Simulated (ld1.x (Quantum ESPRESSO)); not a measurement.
How hard is this lead TM semilocal potential?

- Element: lead
- Generator: ld1.x (Quantum ESPRESSO) 7.5
- Type: norm-conserving Troullier–Martins (semilocal form)
- Functional: PBEsol
- Relativity: scalar-relativistic
- Frozen core: [Kr] 4d10 4f14
- Valence charge: 22
- Reference configuration: 5s2 5p6 5d10 6s1.5 6p2.5
- Partial waves: 5s (bound): rc 0.85 bohr; 5d (bound): rc 2.00 bohr; 5p (bound): rc 1.00 bohr
- Local potential: the p channel
- Core correction: a·sin(br)/r model core, default radius (core density twice the valence density)

Occupied shells without a wave of their own: 6p, 6s. They enter only through the test configuration that unscreens the potential, and ld1.x also counts them in the model core charge.

The pseudo-atom Hamiltonian at the reference potential is diagonalised in spherical Bessel functions j_l(qr) that vanish at 20 bohr, with q² up to the cutoff. All-electron valence levels (Ry): 5s -10.6662, 6s -0.9310, 5d -1.6191, 5p -6.3753, 6p -0.2861.

Q: How do the lowest levels (Ry) of each channel move with the cutoff, and are there ghosts?

A:

```tsv
cutoff (Ry)	s #1	s #2	d #1	d #2	p #1	p #2	Σ f·Δε (mRy)
8	-8.2409	-0.5902	-0.2321	0.0602	-3.8298	-0.1053	34999.1
18	-8.5515	-0.6473	-1.1228	0.0522	-5.8822	-0.2399	12733.7
35	-9.8979	-0.8051	-1.5868	0.0502	-6.0714	-0.2675	3960.0
55	-10.5197	-0.9235	-1.6189	0.0500	-6.2503	-0.2782	1117.2
90	-10.5646	-0.9370	-1.6191	0.0500	-6.3642	-0.2891	295.4
140	-10.6538	-0.9486	-1.6191	0.0500	-6.3703	-0.2896	61.4
230	-10.6636	-0.9510	-1.6191	0.0500	-6.3751	-0.2900	8.1
400	-10.6664	-0.9514	-1.6191	0.0500	-6.3754	-0.2900	0.0
```

Result: no extra level below or beside the all-electron valence levels (s, d, p tested); the semilocal form is local in each channel, so this says nothing of the separable form that plane-wave codes build from it; 10 mRy is reached at 230 Ry and 1 mRy at 300 Ry.

The potential misses its own reference levels by up to 0.3 eV. ld1.x takes every shell without a wave as core, so the model core holds the 6p, 6s electrons as well and exchange and correlation see them twice. This cancels in the reference configuration, but the file is broken for other ones, and its errors say nothing about a proper core correction. Its largest configuration-test error is -3171 meV.

Cost: the calculation behind this took 2.1 s (wall time) on one thread (processor not recorded).
